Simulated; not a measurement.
`O[SiH2][SiH2]CCl` and `C=N[SiH2][SiH2]O` differ in one atom or group.

PBE0-D4/def2-TZVP geometries, multiplicity 1. Each molecule was computed in one conformer, which needn't be the lowest.

```json
{"property": "HOMO–LUMO gap (B3LYP/def2-TZVPP) / eV", "`O[SiH2][SiH2]CCl`": "6.70"}
{"property": "HOMO–LUMO gap (PBE/def2-TZVPP) / eV", "`O[SiH2][SiH2]CCl`": "5.00"}
{"property": "HOMO energy (PBE/def2-TZVPP) / eV", "`O[SiH2][SiH2]CCl`": "-6.51"}
{"property": "HOMO–LUMO gap (PBE0/def2-TZVPP) / eV", "`O[SiH2][SiH2]CCl`": "7.09"}
{"property": "HOMO energy (B3LYP/def2-TZVPP) / eV", "`O[SiH2][SiH2]CCl`": "-7.57"}
{"property": "ideal-gas entropy at 298 K and 1 bar (rigid rotor, harmonic PBE0-D4/def2-TZVP) / J/(mol·K)", "`O[SiH2][SiH2]CCl`": "397"}
```

(1) What does the change do to each property? (An estimate is asked.)

Results:

(1) The program gave:
```
                                                                                  property  `C=N[SiH2][SiH2]O`  shift
                                                     HOMO–LUMO gap (B3LYP/def2-TZVPP) / eV                5.77  -0.93
                                                       HOMO–LUMO gap (PBE/def2-TZVPP) / eV                3.75  -1.25
                                                         HOMO energy (PBE/def2-TZVPP) / eV               -6.12   0.39
                                                      HOMO–LUMO gap (PBE0/def2-TZVPP) / eV                6.22  -0.87
                                                       HOMO energy (B3LYP/def2-TZVPP) / eV               -7.30   0.27
ideal-gas entropy at 298 K and 1 bar (rigid rotor, harmonic PBE0-D4/def2-TZVP) / J/(mol·K)                 371    -26
```

With PBE0 the HOMO rises by 0.26 eV and the LUMO falls by 0.61 eV, so the gap narrows by about 0.87 eV. PBE moves the HOMO by 0.39 eV and ωB97M-V by 0.03 eV. Modes under 60 cm⁻¹, often nearly free rotors, make the harmonic entropy too high.

B3LYP here is the variant with VWN-RPA as its local correlation; programs differ in this.

Positive LUMOs are unbound, so they and the gaps depend on the basis.

Wall times of runs on species here (12 atoms): PBE0-D4/def2-TZVPP single point (2 runs), 3.6 to 4.6 s each; B97M-V/def2-TZVPP single point (2 runs), 7 to 11 s each; wB97M-V/def2-TZVPP single point (2 runs), 13 to 15 s each; PBE0-D4/def2-TZVP relaxation (2 runs), 46 to 84 s each; PBE0-D4/def2-TZVP vibrational analysis (2 runs), 2.4 to 3 min each. They ran on 4 threads of Arm Neoverse V1 (where recorded). Some hosts were shared with other jobs. The program was a development build.
